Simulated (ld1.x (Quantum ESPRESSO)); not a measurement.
**BP86 ultrasoft dataset for thorium (Th), non-relativistic all-electron reference.**

```
Element                 : thorium (Th)
Generator               : ld1.x (Quantum ESPRESSO) 7.5
Type                    : ultrasoft
Functional              : BP86
Relativity              : non-relativistic
Frozen core             : [Xe] 4f14 5d10
Valence charge          : 12
Reference configuration : 5f0 6s2 6p6 6d2 7s2 7p0
Partial waves           : 6s (bound): rcut 2.35, rcutus 3.10 bohr; 7s (bound): rcut 2.35, rcutus 3.10 bohr; 6p (bound): rcut 2.50, rcutus 2.80 bohr; 7p (bound, empty): rcut 2.50, rcutus 2.80 bohr; 6d (bound): rcut 2.50, rcutus 3.10 bohr; 6d channel at 0.95 Ry: rcut 2.50, rcutus 3.10 bohr; 5f (bound, empty): rcut 1.00, rcutus 1.35 bohr; 5f channel at -0.35 Ry: rcut 1.00, rcutus 1.35 bohr
Local potential         : all-electron potential smoothed inside 2.10 bohr (lloc = -1)
Core correction         : a·sin(br)/r model core, default radius (core density twice the valence density)
Augmentation charge     : PSQ, radius 1.05 bohr
```

Task: Does this generation succeed?

Result: No. ld1.x (Quantum ESPRESSO) 7.5 stopped with "chargeps: negative rho": the spherical valence density built from the smooth waves and the augmentation charge turned negative at some radius.

The run behind this lasted 0.18 s of wall time on one thread (processor not recorded).
